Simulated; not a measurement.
Species: Xe I. Configuration: [Xe] (the NIST ground configuration). Method: scalar-relativistic Kohn-Sham, RPBE, spin-unpolarised, spherical densities, point nucleus; computed with a radial shooting solver on a logarithmic mesh with Libxc functionals.

Radial electron density D(r) = 4 pi r^2 rho(r):

r (bohr)  D(r) (e/bohr)
0.00124           3.041
0.001654          4.935
0.002189          7.791
0.002919          12.22
0.003894          18.66
0.005193          27.53
0.006871          38.42
0.009165          50.98
0.01222           62.54
0.0163            69.55
0.02174           69.36
0.02877           64.07
0.03837           61.56
0.05118           70.66
0.06826           86.69
0.09032           90.16
0.1205            74.54
0.1607            65.30
0.2143            75.48
0.2858            69.08
0.3782            38.65
0.5044            25.55
0.6727            29.96
0.8973            21.66
1.187             10.13
1.583             6.035
2.112             4.419
2.817             2.162
3.757            0.6144
4.971            0.1104
6.63           0.009424

D(r) has 4 maxima, at r = 0.0187, 0.0827, 0.236, 0.673 bohr, and minima at 0.0363, 0.156, 0.492 bohr, inside which lie 1.98, 11.19, 28.95 electrons.

Cost: the calculation behind this needed 0.11 s (wall time) on one thread (processor not recorded).
